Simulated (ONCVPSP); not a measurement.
## Pseudopotential generation for Nb: ONCV, LDA (Perdew-Wang 92), fully relativistic.

The input file (ONCVPSP 4.0.1):

```
# ATOM AND REFERENCE CONFIGURATION
# atsym  z   nc   nv     iexc    psfile
  Nb 41.00    7    3  -001012      upf
#
#   n    l    f
    1    0    2.00
    2    0    2.00
    2    1    6.00
    3    0    2.00
    3    1    6.00
    3    2   10.00
    4    0    2.00
    4    1    6.00
    4    2    4.00
    5    0    1.00
#
# PSEUDOPOTENTIAL AND OPTIMIZATION
# lmax
    2
#
#   l,   rc,      ep,       ncon, nbas, qcut
    0    2.50    0.00    4    8    2.20
    1    2.15    0.00    4    8    6.10
    2    1.60    0.00    3    6    5.20
#
# LOCAL POTENTIAL
# lloc, lpopt,  rc(5),   dvloc0
    2    5    1.60    0.00
#
# VANDERBILT-KLEINMAN-BYLANDER PROJECTORs
# l, nproj, debl
    0    2    1.70
    1    2    2.20
    2    0    0.90
#
# MODEL CORE CHARGE
# icmod, fcfact, rcfact
    3    3.75    1.00
#
# LOG DERIVATIVE ANALYSIS
# epsh1, epsh2, depsh
   -3.00    5.00    0.02
#
# OUTPUT GRID
# rlmax, drl
    6.00    0.01
#
# TEST CONFIGURATIONS
# ncnf
    4
# nvcnf
#   n    l    f
    3
    4    1    6.00
    4    2    4.00
    5    0    0.00
#
    3
    4    1    6.00
    4    2    3.00
    5    0    0.00
#
    3
    4    1    6.00
    4    2    2.00
    5    0    0.00
#
    3
    4    1    5.00
    4    2    4.00
    5    0    1.00
#
```

Command:

```bash
oncvpspr.x < Nb.dat > Nb.out
```

Output (shortened: citation, most of the input echo, consistency checks and plot data are left out):

```
ONCVPSP  (Optimized Norm-Conservinng Vanderbilt PSeudopotential)
relativistic version 4.0.1

#   n    l    f        energy (Ha)
    1    0    2.00    -6.8990131D+02
    2    0    2.00    -9.6505419D+01
    2    1    6.00    -8.5115312D+01    -8.8629081D+01
    3    0    2.00    -1.6081094D+01
    3    1    6.00    -1.2544005D+01    -1.3113855D+01
    3    2   10.00    -7.1769391D+00    -7.2831256D+00
    4    0    2.00    -2.1474945D+00
    4    1    6.00    -1.2465621D+00    -1.3250498D+00
    4    2    4.00    -1.1564286D-01    -1.2136932D-01
    5    0    1.00    -1.5415035D-01

Reference configufation results
  iterations    25
  all-electron total energy (Ha)   -3.81604369D+03

Begin loop to  construct optimized pseudo wave functions
and semi-local pseudopoentials for all angular momenta

   Wellstate for l =  0  n =  7 kap= -1
     eigenvalue =   1.5458
     asymptotic potential =   2.0458
     half-point radius =  5.1615

Calculating optimized projector #   1

 for l=   0

    Fraction of norm inside rc  0.180052
    Optimizing pswf for qcut=   2.21 a_B^-1,  ecut=   2.43 Ha
    Residual kinetic energy error=  7.95D-04 Ha

    Energy error per electron        Cutoff
         Ha          eV             Ha
         0.01000     0.27211        1.32
         0.00100     0.02721        2.51
         0.00010     0.00272       12.64
         0.00001     0.00027       27.64

Calculating optimized projector #   2

 for l=   0

    Fraction of norm inside rc  0.147880
    Optimizing pswf for qcut=   2.21 a_B^-1,  ecut=   2.43 Ha
    Residual kinetic energy error=  1.12D-01 Ha

    Energy error per electron        Cutoff
         Ha          eV             Ha
         0.01000     0.27211        7.36
         0.00100     0.02721       33.65
         0.00010     0.00272       39.58
         0.00001     0.00027       53.73

   Wellstate for l =  1  n =  6 kap= -2
     eigenvalue =   0.9534
     asymptotic potential =   1.4534
     half-point radius =  4.8072

Calculating optimized projector #   1

 for l=   1

    Fraction of norm inside rc  0.941099
    Optimizing pswf for qcut=   6.09 a_B^-1,  ecut=  18.57 Ha
    Residual kinetic energy error=  1.29D-07 Ha

    Energy error per electron        Cutoff
         Ha          eV             Ha
         0.01000     0.27211        8.71
         0.00100     0.02721       11.41
         0.00010     0.00272       13.67
         0.00001     0.00027       15.65

Calculating optimized projector #   2

 for l=   1

    Fraction of norm inside rc  0.129608
    Optimizing pswf for qcut=   6.09 a_B^-1,  ecut=  18.57 Ha
    Residual kinetic energy error=  1.21D-06 Ha

    Energy error per electron        Cutoff
         Ha          eV             Ha
         0.01000     0.27211        7.68
         0.00100     0.02721       10.32
         0.00010     0.00272       12.44
         0.00001     0.00027       14.10

   Wellstate for l =  1  n =  6 kap=  1
     eigenvalue =   0.8750

Calculating optimized projector #   1

 for l=   1

    Fraction of norm inside rc  0.949588
    Optimizing pswf for qcut=   6.09 a_B^-1,  ecut=  18.57 Ha
    Residual kinetic energy error=  3.35D-07 Ha

    Energy error per electron        Cutoff
         Ha          eV             Ha
         0.01000     0.27211        9.12
         0.00100     0.02721       11.91
         0.00010     0.00272       14.20
         0.00001     0.00027       16.09

Calculating optimized projector #   2

 for l=   1

    Fraction of norm inside rc  0.135801
    Optimizing pswf for qcut=   6.09 a_B^-1,  ecut=  18.57 Ha
    Residual kinetic energy error=  7.52D-07 Ha

    Energy error per electron        Cutoff
         Ha          eV             Ha
         0.01000     0.27211        8.09
         0.00100     0.02721       10.78
         0.00010     0.00272       12.97
         0.00001     0.00027       14.92

Calculating optimized projector #   1

 for l=   2

    Fraction of norm inside rc  0.333624
    Optimizing pswf for qcut=   5.21 a_B^-1,  ecut=  13.57 Ha
    Residual kinetic energy error=  3.22D-03 Ha

    Energy error per electron        Cutoff
         Ha          eV             Ha
         0.01000     0.27211       11.45
         0.00100     0.02721       21.79
         0.00010     0.00272       50.69
         0.00001     0.00027       93.39

Calculating optimized projector #   1

 for l=   2

    Fraction of norm inside rc  0.343627
    Optimizing pswf for qcut=   5.21 a_B^-1,  ecut=  13.57 Ha
    Residual kinetic energy error=  3.53D-03 Ha

    Energy error per electron        Cutoff
         Ha          eV             Ha
         0.01000     0.27211       11.61
         0.00100     0.02721       23.03
         0.00010     0.00272       51.35
         0.00001     0.00027       96.01

Construct Vanderbilt / Kleinmman-Bylander projectors

B matrix Hermiticity error, ll=  0  kap= -1
   1   2   -6.2394D-05

  Orthonormal projector coefficients  6.4131E+00  1.1178E+00

B matrix Hermiticity error, ll=  1  kap= -2
   1   2   -1.8785D-04

  Orthonormal projector coefficients  3.8750E+00  1.1511E+00

B matrix Hermiticity error, ll=  1  kap=  1
   1   2   -1.9769D-04

  Orthonormal projector coefficients  4.6395E+00  1.0730E+00

 Orthonormal scalar projector coefficients, l =  1
  4.1200E+00  1.1309E+00  3.0363E-03  8.5142E-04

 Orthonormal spin-orbit projector coefficients, l =  1
 -6.1203E-01  1.4730E-01  2.6925E-02 -1.9849E-02

 Orthonormal scalar projector coefficients, l =  2

 Orthonormal spin-orbit projector coefficients, l =  2

Model core correction analysis
  based on d2Exc/dn_idn_j

d2excae - all-electron derivatives

   -2.042901D-02   -1.150735D-02   -2.241704D-03
   -1.150739D-02   -1.273180D-02   -9.608779D-03
   -2.241643D-03   -9.606665D-03   -1.998866D-02

d2excps - pseudofunction derivatives with no core correction

   -3.675132D-02   -1.876212D-02   -3.091597D-03
   -1.876261D-02   -1.887442D-02   -1.293016D-02
   -3.091468D-03   -1.292560D-02   -2.510175D-02

rms 2nd derivative error    7.141855E-03

rmatch, rhocmatch    0.8746    7.0101

Teter function model core charge with specified parameters

d2excps - pseudofunction derivatives with core correction

   -3.398929D-02   -1.830504D-02   -3.076376D-03
   -1.830542D-02   -1.877977D-02   -1.292719D-02
   -3.076243D-03   -1.292262D-02   -2.510164D-02

rms 2nd derivative error    6.345815E-03

Pseudoatom total energy  -38.040695

Diagnostic tests using Vanderbilt-Kleinman-Bylander pseudopotentials
  relativistic with J = L +/- 1/2 projectors

   l  kap   rcore       rmatch      e in        delta e    norm test   slope test

   0  -1   2.5064366   2.5825374  -0.1541504   0.0000001   1.0000338   1.0000296
   0  -1   2.5064366   2.5825374   1.5458497  -0.0000000   1.0001548   1.0001548

   1  -2   2.1582771   2.2238071  -1.2465621   0.0000005   1.0000718   1.0000736
   1   1   2.1582771   2.2238071  -1.3250498   0.0000014   1.0000660   1.0000624
   1  -2   2.1582771   2.2238071   0.9534379   0.0000165   1.0001622   1.0001622
   1   1   2.1582771   2.2238071   0.9401631   0.0000175   1.0001695   1.0001695

   2  -3   1.6003249   1.6489142  -0.1156429  -0.0022848   0.9972223   0.9487280
   2   2   1.6003249   1.6489142  -0.1213693   0.0034416   1.0039816   1.0761967

Diagnostic tests using Vanderbilt-Kleinman-Bylander pseudopotentials
  relativistic with scalar and spin-orbit non-local projectors

   l  kap   rcore       rmatch      e in        delta e    norm test   slope test

   0  -1   2.5064366   2.5825374  -0.1541504   0.0000001   1.0000338   1.0000296
   0  -1   2.5064366   2.5825374   1.5458497  -0.0000000   1.0001548   1.0001548

   1  -2   2.1582771   2.2238071  -1.2465621  -0.0013322   1.0007434   0.9999935
   1   1   2.1582771   2.2238071  -1.3250498  -0.0013452   1.0007186   1.0000140
   1  -2   2.1582771   2.2238071   0.9534379  -0.0002527   1.0000014   1.0000014
   1   1   2.1582771   2.2238071   0.9401631  -0.0001915   1.0000390   1.0000390

   2  -3   1.6003249   1.6489142  -0.1156429  -0.0022848   0.9972223   0.9487280
   2   2   1.6003249   1.6489142  -0.1213693   0.0034416   1.0039816   1.0761967

Ghost test for J = L + 1/2

 Testing for bound ghosts
   n   l    E NL Schr. Eq   E Basis Diag.   E Cutoff

       0                       -0.457832     41.31  WARNING - GHOST(-)
   1   0       -0.154150       -0.146364     41.31

   2   1       -1.246562       -1.246530     65.39

 Testing for highly-localized positive-energy ghosts
       l    <radius>/rc     E Basis Diag.   E Cutoff

Ghost test for J = L - 1/2

 Testing for bound ghosts
   n   l    E NL Schr. Eq   E Basis Diag.   E Cutoff

       0                       -0.457832     41.31  WARNING - GHOST(-)
   1   0       -0.154150       -0.146364     41.31

   2   1       -1.325048       -1.325019     65.39

 Testing for highly-localized positive-energy ghosts
       l    <radius>/rc     E Basis Diag.   E Cutoff

Test configuration 0

   n   l kap    f        eae           eps        diff
   1   0  -1  2.0000 -689.90131055
   2   0  -1  2.0000  -96.50541927
   2   1  -2  4.0000  -85.11531197
   2   1   1  2.0000  -88.62908125
   3   0  -1  2.0000  -16.08109369
   3   1  -2  4.0000  -12.54400527
   3   1   1  2.0000  -13.11385498
   3   2  -3  6.0000   -7.17693907
   3   2   2  4.0000   -7.28312564
   4   0  -1  2.0000   -2.14749448
   4   1  -2  4.0000   -1.24656212   -1.24656161    5.11E-07
   4   1   1  2.0000   -1.32504982   -1.32504841    1.42E-06
   4   2  -3  2.4000   -0.11564286   -0.11792767   -2.28E-03
   4   2   2  1.6000   -0.12136932   -0.11792767    3.44E-03
   5   0  -1  1.0000   -0.15415035   -0.15415025    9.90E-08

    Total energies and differences
      AE_ref= -3.81604369E+03  AE_tst= -3.81604369E+03  dif=  0.00E+00
      PS_ref= -3.80406954E+01  PS_tst= -3.80406954E+01  dif= -5.68E-14
      PSP excitation error=  5.68E-14

Test configuration 1

   n   l kap    f        eae           eps        diff
   1   0  -1  2.0000 -690.14095772
   2   0  -1  2.0000  -96.74122779
   2   1  -2  4.0000  -85.35137134
   2   1   1  2.0000  -88.86521609
   3   0  -1  2.0000  -16.31782086
   3   1  -2  4.0000  -12.78071962
   3   1   1  2.0000  -13.35055553
   3   2  -3  6.0000   -7.41335589
   3   2   2  4.0000   -7.51953409
   4   0  -1  2.0000   -2.38627463
   4   1  -2  4.0000   -1.48642300   -1.48394865    2.47E-03
   4   1   1  2.0000   -1.56470379   -1.56208476    2.62E-03
   4   2  -3  2.4000   -0.34839055   -0.35037486   -1.98E-03
   4   2   2  1.6000   -0.35456613   -0.35037486    4.19E-03
   5   0  -1  0.0000   -0.35737147   -0.35737147    0.00E+00

    Total energies and differences
      AE_ref= -3.81604369E+03  AE_tst= -3.81578978E+03  dif=  2.54E-01
      PS_ref= -3.80406954E+01  PS_tst= -3.77864820E+01  dif=  2.54E-01
      PSP excitation error= -3.06E-04

Test configuration 2

   n   l kap    f        eae           eps        diff
   1   0  -1  2.0000 -690.55535403
   2   0  -1  2.0000  -97.16015871
   2   1  -2  4.0000  -85.76993635
   2   1   1  2.0000  -89.28368803
   3   0  -1  2.0000  -16.73453022
   3   1  -2  4.0000  -13.19738868
   3   1   1  2.0000  -13.76729424
   3   2  -3  6.0000   -7.83046192
   3   2   2  4.0000   -7.93666808
   4   0  -1  2.0000   -2.79246306
   4   1  -2  4.0000   -1.88572333   -1.88311108    2.61E-03
   4   1   1  2.0000   -1.96545028   -1.96267426    2.78E-03
   4   2  -3  1.8000   -0.70709757   -0.70890423   -1.81E-03
   4   2   2  1.2000   -0.71449689   -0.70890423    5.59E-03
   5   0  -1  0.0000   -0.63171640   -0.63171640    0.00E+00

    Total energies and differences
      AE_ref= -3.81604369E+03  AE_tst= -3.81526526E+03  dif=  7.78E-01
      PS_ref= -3.80406954E+01  PS_tst= -3.72627615E+01  dif=  7.78E-01
      PSP excitation error=  4.96E-04

Test configuration 3

psatom_r: WARNING lschvkbb convergence error n,l,kap,iter=   3   2  -3

ea(ii),et,emin,emax -1.412178E-01 -1.553396E-01 -1.553396E-01 -1.553396E-01

psatom_r: WARNING lschvkbb convergence error n,l,kap,iter=   2   1  -2

ea(ii),et,emin,emax -1.288595E+00 -1.159736E+00 -1.159736E+00 -1.159736E+00

psatom_r: WARNING lschvkbb convergence error n,l,kap,iter=   3   2  -3

ea(ii),et,emin,emax -1.412178E-01 -1.270960E-01 -1.270960E-01 -1.270960E-01

psatom_r: WARNING lschvkbb convergence error n,l,kap,iter=   1   0  -1

ea(ii),et,emin,emax -1.835891E-01 -1.945894E-01 -1.945894E-01 -1.945894E-01
run_config_r: WARNING for fully non-local PS atom,
 WARNING no output for configuration 4

Test configuration 4

   n   l kap    f        eae           eps        diff
   1   0  -1  2.0000 -690.40161075
   2   0  -1  2.0000  -96.98065157
   2   1  -2  4.0000  -85.59322893
   2   1   1  2.0000  -89.10763572
   3   0  -1  2.0000  -16.54956475
   3   1  -2  4.0000  -13.01229415
   3   1   1  2.0000  -13.58247300
   3   2  -3  6.0000   -7.64406000
   3   2   2  4.0000   -7.75034765
   4   0  -1  2.0000   -2.56615179
   4   1  -2  3.3333   -1.65113866   -1.65945666   -8.32E-03
   4   1   1  1.6667   -1.73258566   -1.74121425   -8.63E-03
   4   2  -3  2.4000   -0.46083285   -0.46556298   -4.73E-03
   4   2   2  1.6000   -0.46833640   -0.46556298    2.77E-03
   5   0  -1  1.0000   -0.40641069   -0.40350015    2.91E-03

    Total energies and differences
      AE_ref= -3.81604369E+03  AE_tst= -3.81457709E+03  dif=  1.47E+00
      PS_ref= -3.80406954E+01  PS_tst= -3.65700773E+01  dif=  1.47E+00
      PSP excitation error= -4.02E-03
```

Note: ghosts flagged at negative energy: s at -12.5 eV; no localised positive-energy state flagged. A true bound ghost makes a file unfit for plane-wave use.

The run took about 4.2 s on one core of a shared server CPU.
